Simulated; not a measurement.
System: 4-fluoro-3-methyl-2H-oxete, C4H5FO (charge 0, singlet). SMILES: O1C(=C(C1)C)F
Geometry from a B3LYP-D3(BJ)/def2-TZVP optimisation:
```xyz
11

C      2.0730    -0.3381     0.2524
C      0.6025    -0.3348     0.0876
C     -0.3950     0.5299    -0.0761
F     -0.5644     1.8289    -0.1734
O     -1.4825    -0.2883    -0.1485
C     -0.4876    -1.3874     0.0291
H      2.3749    -0.7906     1.2015
H      2.4587     0.6817     0.2341
H      2.5705    -0.8960    -0.5463
H     -0.7114    -1.9295     0.9467
H     -0.5110    -2.0374    -0.8444
```
Charge 0, spin multiplicity 1.

Parts of the frozen-core correlation energy in STO-3G (hartree). Frozen orbitals: 6; correlated occupied orbitals by spin: 17 and 17; virtual: 12 and 12. Spin-orbit coupling is left out. No relativistic terms. The restricted reference is unstable.

| term | value |
|---|---|
| reference (HF) | -324.34832 |
| MP2 opposite-spin | -0.23227 |
| MP2 same-spin | ___ |
| CCSD correlation | ___ |
| (T) | ___ |
| T1 diagnostic | 0.009 |
| largest doubles amplitude | 0.148 |

What belongs in the gaps?


- MP2 same-spin, value: -0.04650
- CCSD correlation, value: -0.34424
- (T), value: -0.00758
